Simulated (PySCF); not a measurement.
Highest occupied level (eV) of eight compounds of closed-shell metals: PBE beside CAM-B3LYP, computed with PySCF for isolated molecules in the bases named; differences from unrounded values. The eight are the first of their class met in an unordered collection, after screening for sound electronic states; none was chosen by its value. Each molecule has one DFT geometry for both levels.

```tsv
molecule	basis	CAM-B3LYP
Al(OH)3(SH2) (AlH5O3S), SMILES S.[OH][Al]([OH])[OH] (of its parts, which are bonded in the computed structure), neutral, multiplicity 1	def2-TZVP	-9.61
C₂H₈AlP, SMILES [CH3][Al]([CH3])[PH2]	def2-TZVP	-8.07
GaFClBr, SMILES [Ga]([Br])([Cl])[F]	def2-TZVPD	-10.58
C2H7AlClN, SMILES [N]([AlH][Cl])(C)C	def2-TZVP	-8.01
Mg(Br)(OSiH3) (BrH3MgOSi), SMILES [SiH3][O][Mg][Br]	def2-TZVP	-9.69
Al(CF3)(H)(OH) (CH2AlF3O), SMILES [OH][AlH][C](F)(F)F	def2-TZVP	-10.24
Al2(mu-NH2)2(H)4 (Al2H8N2), SMILES [NH2][AlH2].[NH2][AlH2] (of the two monomers; the molecule is their bridged dimer), neutral, multiplicity 1	def2-TZVP	-9.41
Al(F)(OH)(OEt) (C2H6AlFO2), SMILES [OH][Al]([O]CC)[F]	def2-TZVP	-9.68
```

**Question.** Estimate the PBE values and say how PBE differs from CAM-B3LYP over the set. (The exact figures need the calculation; the answer reports its results.)

**Answer.** 
```tsv
molecule	PBE	difference
Al(OH)3(SH2) (AlH5O3S), SMILES S.[OH][Al]([OH])[OH] (of its parts, which are bonded in the computed structure), neutral, multiplicity 1	-6.48	3.13
C₂H₈AlP, SMILES [CH3][Al]([CH3])[PH2]	-5.77	2.30
GaFClBr, SMILES [Ga]([Br])([Cl])[F]	-7.91	2.67
C2H7AlClN, SMILES [N]([AlH][Cl])(C)C	-5.42	2.59
Mg(Br)(OSiH3) (BrH3MgOSi), SMILES [SiH3][O][Mg][Br]	-6.86	2.83
Al(CF3)(H)(OH) (CH2AlF3O), SMILES [OH][AlH][C](F)(F)F	-7.23	3.01
Al2(mu-NH2)2(H)4 (Al2H8N2), SMILES [NH2][AlH2].[NH2][AlH2] (of the two monomers; the molecule is their bridged dimer), neutral, multiplicity 1	-6.70	2.71
Al(F)(OH)(OEt) (C2H6AlFO2), SMILES [OH][Al]([O]CC)[F]	-6.68	3.00
```
PBE lies below CAM-B3LYP in 0 and above it in 8 of the eight; the mean signed difference is 2.78 and the largest 3.13 eV.
